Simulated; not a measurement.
CH8O2Si2 can be A, `O[SiH2]C(O)[SiH3]`, or B, `C[SiH](O)[SiH2]O`.

Gas-phase electronic energies from the program, PBE0-D4/def2-TZVP geometries. CBS: MP2 limit from def2 TZ/QZ plus the TZ coupled-cluster correction, frozen cores. Functionals use def2-TZVPP. One conformer a species, not always the lowest.

Task: Which isomer does CCSD(T)/CBS put lower? Give the gap. (Estimate.)

Result: Computed: B, by 195.9 kJ/mol.

Task: Give E(B) − E(A) in kJ/mol with ωB97M-V, PBE0-D4, r2SCAN-D4, PBE-D4, HF/def2-TZVPP, CCSD(T)/def2-TZVPP, CCSD/def2-TZVPP. (An estimate is asked.)

Result: Computed: ωB97M-V -189.1, PBE0-D4 -196.7, r2SCAN-D4 -198.9, PBE-D4 -193.1, HF/def2-TZVPP -196.4, CCSD(T)/def2-TZVPP -192.2, CCSD/def2-TZVPP -193.7. None reverses the order clearly.

Largest T1 diagnostic: 0.012.

From PBE to PBE0 (25 % exact exchange), in def2-TZVPP and without D4, E(B) − E(A) moves by −3.4 kJ/mol.

Wall times of runs on species here: CCSD(T)/def2-TZVPP single point (2 runs), 4.4 to 4.7 min each. They ran on 4 threads of Arm Neoverse V1 or Arm Neoverse V2. Shared hosts; development build.
